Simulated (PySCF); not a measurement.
C2H5FOSi2, SMILES [SiH2]1[SiH2]C(=CO1)F. Heavy atoms are numbered as in [F:1][C:2]1=[CH:3][O:4][SiH2:5][SiH2:6]1. Hydrogens are named by the atom that carries them.

Coordinates come from a PBE0-D3(BJ)/def2-SVP optimisation. This is a generated structure with no PubChem entry under its InChIKey; it may be hypothetical.

All values below come from PBE0/def2-TZVP run with PySCF.

ESP charges are fitted to the potential on shells at 1.4 to 2.0 van der Waals radii. Atomic charges (e), one atom of each kind:

```json
[
 {"atom": "F1", "Löwdin": "0.16", "IAO": "-0.28", "Mulliken": "-0.20", "meta-Löwdin": "-0.27", "ESP fit": "-0.17"},
 {"atom": "C2", "Löwdin": "(withheld)", "IAO": "-0.07", "Mulliken": "0.05", "meta-Löwdin": "-0.03", "ESP fit": "0.06"},
 {"atom": "C3 (CH)", "Löwdin": "(withheld)", "IAO": "0.04", "Mulliken": "0.03", "meta-Löwdin": "0.07", "ESP fit": "-0.13"},
 {"atom": "O4", "Löwdin": "0.12", "IAO": "-0.58", "Mulliken": "-0.33", "meta-Löwdin": "-0.55", "ESP fit": "-0.21"},
 {"atom": "Si5 (SiH2)", "Löwdin": "0.19", "IAO": "0.71", "Mulliken": "0.28", "meta-Löwdin": "0.61", "ESP fit": "0.19"},
 {"atom": "Si6 (SiH2)", "Löwdin": "(withheld)", "IAO": "0.42", "Mulliken": "0.06", "meta-Löwdin": "0.32", "ESP fit": "0.19"},
 {"atom": "H on C3", "Löwdin": "0.14", "IAO": "0.17", "Mulliken": "0.13", "meta-Löwdin": "0.14", "ESP fit": "0.19"},
 {"atom": "H on Si5", "Löwdin": "-0.03", "IAO": "-0.11", "Mulliken": "-0.01", "meta-Löwdin": "-0.08", "ESP fit": "-0.02"},
 {"atom": "H on Si6", "Löwdin": "(withheld)", "IAO": "-0.10", "Mulliken": "0.00", "meta-Löwdin": "-0.07", "ESP fit": "-0.05"}
]
```

Task: Fill in the missing entries. (Estimate from the structure and the level; the computed values follow.)

Result: 
- C2, Löwdin: -0.44
- C3 (CH), Löwdin: -0.28
- Si6 (SiH2), Löwdin: 0.21
- H on Si6, Löwdin: -0.02

Computed Mayer and Wiberg (Löwdin basis) orders of the bonds:
| bond | Mayer | Wiberg |
|---|---|---|
| F1–C2 | 0.98 | 1.71 |
| C2–C3 | 1.71 | 1.94 |
| C3–O4 | 1.09 | 1.66 |
| O4–Si5 | 1.02 | 1.34 |
| C2–Si6 | 1.07 | 1.11 |
| Si5–Si6 | 0.96 | 1.04 |
